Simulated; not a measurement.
Input:

```yaml
crystal:
  periodic: [false, false, false]
  atoms:
    - { symbol: Si, position_ang: [0.364089, 0.0, -0.283119] }
    - { symbol: H, position_ang: [0.326618, 0.0, 1.203907] }
    - { symbol: Cl, position_ang: [2.334262, 0.0, -0.899333] }
    - { symbol: Cl, position_ang: [-0.561284, 1.683634, -1.024464] }
    - { symbol: Cl, position_ang: [-0.561284, -1.683635, -1.024463] }
    - { symbol: Cl, position_ang: [-2.825005, 1.0e-06, 1.572858] }
    - { symbol: H, position_ang: [-2.335296, -1.0e-06, 2.774514] }
basis:
  gaussian: { orbitals: def2-SVP }
hamiltonian:
  xc: pbe
  dispersion: d4
neb:
  order_check: false
  images: 9
  f_tol: 0.05
  max_iterations: 60
  final_atoms:
    - { symbol: Si, position_ang: [-0.44003747, -1.943e-05, -0.89378645] }
    - { symbol: H, position_ang: [-0.491884, 3.291e-05, 3.00714307] }
    - { symbol: Cl, position_ang: [1.19404492, -3.398e-05, 0.34891255] }
    - { symbol: Cl, position_ang: [-0.40057219, 1.67514339, -2.07593483] }
    - { symbol: Cl, position_ang: [-0.40053916, -1.67512461, -2.07601475] }
    - { symbol: Cl, position_ang: [-2.15239494, -6.35e-05, 0.23696526] }
    - { symbol: H, position_ang: [-0.56651717, 6.423e-05, 3.77261516] }
  initial_path:
    images:
      - { positions_ang: [[0.364089, 0.0, -0.283119], [0.326618, 0.0, 1.203907], [2.334262, 0.0, -0.899333], [-0.561284, 1.683634, -1.024464], [-0.561284, -1.683635, -1.024463], [-2.825005, 1.0e-06, 1.572858], [-2.335296, -1.0e-06, 2.774514]] }
      - { positions_ang: [[0.29346556, -4.0e-08, -0.22330028], [0.25121196, 0.0, 1.32811229], [2.27590389, -6.0e-08, -0.84442601], [-0.6425464, 1.69452715, -0.96495918], [-0.64254641, -1.69452805, -0.96495831], [-2.72394129, 7.8e-07, 1.39899212], [-2.06944729, -8.0e-07, 2.59043937]] }
      - { positions_ang: [[0.22284212, -7.0e-08, -0.16348155], [0.17580591, 0.0, 1.45231757], [2.21754578, -1.1e-07, -0.78951903], [-0.72380881, 1.7054203, -0.90545435], [-0.72380883, -1.7054211, -0.90545361], [-2.62287759, 5.7e-07, 1.22512624], [-1.80359859, -5.9e-07, 2.40636473]] }
      - { positions_ang: [[0.15221868, -1.1e-07, -0.10366283], [0.10039987, 0.0, 1.57652286], [2.15918767, -1.7e-07, -0.73461204], [-0.80507121, 1.71631345, -0.84594953], [-0.80507124, -1.71631415, -0.84594892], [-2.52181388, 3.5e-07, 1.05126036], [-1.53774988, -3.9e-07, 2.2222901]] }
      - { positions_ang: [[0.08159524, -1.5e-07, -0.04384411], [0.02499383, 0.0, 1.70072815], [2.10082956, -2.2e-07, -0.67970505], [-0.88633362, 1.72720661, -0.78644471], [-0.88633366, -1.72720719, -0.78644423], [-2.42075017, 1.4e-07, 0.87739448], [-1.27190117, -1.9e-07, 2.03821546]] }
      - { positions_ang: [[0.0109718, -1.8e-07, 0.01597462], [-0.05041221, 0.0, 1.82493344], [2.04247145, -2.8e-07, -0.62479807], [-0.96759602, 1.73809976, -0.72693988], [-0.96759607, -1.73810024, -0.72693953], [-2.31968647, -8.0e-08, 0.7035286], [-1.00605247, 2.0e-08, 1.85414083]] }
      - { positions_ang: [[-0.07923005, -4.03e-06, -0.1659776], [-0.13870657, 6.58e-06, 2.06137536], [1.87278614, -7.02e-06, -0.43005595], [-0.85419126, 1.72550848, -0.99673887], [-0.85418469, -1.72550512, -0.99675458], [-2.28622816, -1.276e-05, 0.61021593], [-0.91814541, 1.286e-05, 2.23783569]] }
      - { positions_ang: [[-0.16943191, -7.88e-06, -0.34792981], [-0.22700093, 1.316e-05, 2.29781729], [1.70310084, -1.376e-05, -0.23531382], [-0.74078649, 1.71291721, -1.26653786], [-0.74077331, -1.71290999, -1.26656962], [-2.25276986, -2.545e-05, 0.51690327], [-0.83023835, 2.57e-05, 2.62153056]] }
      - { positions_ang: [[-0.25963376, -1.173e-05, -0.52988202], [-0.31529529, 1.975e-05, 2.53425922], [1.53341553, -2.05e-05, -0.0405717], [-0.62738172, 1.70032594, -1.53633685], [-0.62736192, -1.70031486, -1.53638467], [-2.21931155, -3.813e-05, 0.4235906], [-0.74233129, 3.854e-05, 3.00522542]] }
      - { positions_ang: [[-0.34983561, -1.558e-05, -0.71183424], [-0.40358964, 2.633e-05, 2.77070115], [1.36373023, -2.724e-05, 0.15417042], [-0.51397696, 1.68773466, -1.80613584], [-0.51395054, -1.68771974, -1.80619971], [-2.18585325, -5.082e-05, 0.33027793], [-0.65442423, 5.139e-05, 3.38892029]] }
      - { positions_ang: [[-0.44003747, -1.943e-05, -0.89378645], [-0.491884, 3.291e-05, 3.00714307], [1.19404492, -3.398e-05, 0.34891255], [-0.40057219, 1.67514339, -2.07593483], [-0.40053916, -1.67512461, -2.07601475], [-2.15239494, -6.35e-05, 0.23696526], [-0.56651717, 6.423e-05, 3.77261516]] }
```

Command:

```bash
$ dft run input.yaml --threads 2 --pin off --max-ram 3072MiB --backend cpu --events-out ev --progress --plain --runs-dir out
```

Hardware: 2 threads of Intel(R) Xeon(R) Platinum 8488C (Sapphire Rapids), with other jobs on the host.

Question: Roughly how long does this run take, and how much memory?

Answer: 2.9 min, with a peak of 0.22 GiB, for 13 band iterations.
